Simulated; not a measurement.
Polarisability of neutral francium, [Rn] 7s1, at imaginary frequency. Calculated with a radial shooting solver on a logarithmic mesh with Libxc functionals: scalar-relativistic Kohn-Sham, LDA (Slater exchange, Perdew-Wang correlation), spin-unpolarised, spherical densities, finite nucleus; Fermi nuclear charge, rms radius 5.6951 fm. Response by self-consistent Sternheimer equations with the Hartree and adiabatic LDA kernel, the relativistic mass of each level held fixed and spin-orbit coupling left out.

w (hartree)  alpha1(iw) (bohr^3)  alpha2(iw) (bohr^5)
0.00266                    288.1                 9839
0.0143                     275.7                 9492
0.0360                     223.1                 7948
0.0697                     142.3                 5279
0.118                      80.77                 2952
0.186                      47.55                 1563
0.280                      30.49                834.1
0.413                      20.59                455.4
0.605                      13.80                250.9
0.892                      8.762                135.2
1.35                       5.162                68.40
2.12                       2.795                31.11
3.59                       1.330                12.01
6.94                      0.4867                3.536
17.5                      0.1110               0.5995

Static values: alpha1 = 288.6 bohr^3 (42.77 angstrom^3; uncoupled 367.8), alpha2 = 9852 bohr^5, alpha3 = 357500 bohr^7. C6 = 4605, C8 = 796300, triple-dipole C9 = 929300 atomic units. One-pole (London) frequency 4 C6 / (3 alpha1^2) = 0.074 hartree, against 0.086 for minus the highest occupied eigenvalue. Recommended static value: 317.8 bohr^3 (Schwerdtfeger and Nagle, 2023 table).

Beside tabulated values, note that spin-unpolarised runs miss the spin-polarisation part of the exchange energy of open shells.

The run behind this took 1.9 s on one thread (processor not recorded).
